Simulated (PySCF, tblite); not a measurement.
Parent: `[CH3:1][C:2](=[O:3])[c:4]1[cH:5][o:6][cH:7][p:8]1` with C1–C2–C4–C5 180°, C5H5O2P.

Computed geometry: GFN2-xTB, gas phase. One conformer each, not checked by frequencies here.

| coordinate of the parent | value |
| --- | --- |
| C1–C2 | 1.505 Å |
| C2=O3 | 1.210 Å |
| C2–C4 | 1.471 Å |
| C4–C5 | 1.370 Å |
| C5–O6 | 1.320 Å |
| O6–C7 | 1.342 Å |
| C7–P8 | 1.707 Å |
| C4–P8 | 1.783 Å |
| C1–C2–O3 | 123.5° |
| C1–C2–C4 | 114.9° |
| O3–C2–C4 | 121.7° |
| C2–C4–C5 | 123.1° |
| C2–C4–P8 | 127.0° |
| C5–C4–P8 | 109.9° |
| C4–C5–O6 | 115.7° |
| C5–O6–C7 | 111.3° |
| O6–C7–P8 | 116.1° |
| C4–P8–C7 | 87.0° |

Task: How does the shared frame change in `[CH3:1][N:2]([CH3:3])[c:4]1[cH:5][o:6][cH:7][p:8]1`, C5H8NOP? Atoms pair as C4 = C4, C5 = C5, O6 = O6, C7 = C7, P8 = P8 (parent first).

Result: 
```
  parent  relative  value in the relative  change
   C4–C5     C4–C5                1.369 Å  -0.001
   C5–O6     C5–O6                1.343 Å  +0.023
   O6–C7     O6–C7                1.329 Å  -0.013
   C7–P8     C7–P8                1.709 Å  +0.002
   C4–P8     C4–P8                1.792 Å  +0.009
C5–C4–P8  C5–C4–P8                 109.6°    -0.3
C4–C5–O6  C4–C5–O6                 115.4°    -0.3
C5–O6–C7  C5–O6–C7                 111.4°    +0.1
O6–C7–P8  O6–C7–P8                 116.4°    +0.3
C4–P8–C7  C4–P8–C7                  87.2°    +0.2
```

Of the parent's bonds, C5–O6 changes most (+0.023 Å). Bonds of the relative outside the shared frame: C1–N2 1.443, N2–C3 1.443, N2–C4 1.378 Å. Point group Cs → C1.

Task: How does the shared frame change in `[CH3:1][C:2](=[O:3])[c:4]1[p:5][cH:6][o:7][c:8]1[C:9]#[N:10]` with C1–C2–C4–P5 180°, C6H4NO2P? Atoms pair as C1 = C1, C2 = C2, O3 = O3, C4 = C4, C5 = C8, O6 = O7, C7 = C6, P8 = P5 (parent first).

Result: 
| parent | relative | value in the relative | change |
| --- | --- | --- | --- |
| C1–C2 | C1–C2 | 1.501 Å | -0.004 |
| C2=O3 | C2=O3 | 1.211 Å | +0.001 |
| C2–C4 | C2–C4 | 1.470 Å | -0.001 |
| C4–C5 | C4–C8 | 1.384 Å | +0.014 |
| C5–O6 | C8–O7 | 1.338 Å | +0.018 |
| O6–C7 | O7–C6 | 1.332 Å | -0.010 |
| C7–P8 | C6–P5 | 1.718 Å | +0.011 |
| C4–P8 | C4–P5 | 1.778 Å | -0.005 |
| C1–C2–O3 | C1–C2–O3 | 123.6° | +0.1 |
| C1–C2–C4 | C1–C2–C4 | 118.3° | +3.4 |
| O3–C2–C4 | O3–C2–C4 | 118.1° | -3.6 |
| C2–C4–C5 | C2–C4–C8 | 131.2° | +8.1 |
| C2–C4–P8 | C2–C4–P5 | 117.8° | -9.2 |
| C5–C4–P8 | C8–C4–P5 | 111.0° | +1.1 |
| C4–C5–O6 | C4–C8–O7 | 114.2° | -1.5 |
| C5–O6–C7 | C8–O7–C6 | 111.6° | +0.3 |
| O6–C7–P8 | O7–C6–P5 | 116.8° | +0.7 |
| C4–P8–C7 | C4–P5–C6 | 86.5° | -0.5 |

Of the parent's bonds, C5–O6 changes most (+0.018 Å). Bonds of the relative outside the shared frame: C8–C9 1.407, C9≡N10 1.147 Å. Point group Cs → Cs.

Time and hardware: of two of the runs behind this (inputs of 13 to 16 atoms), the shorter took 20 s of wall time and the longer 82 s, on one thread (processor not recorded).
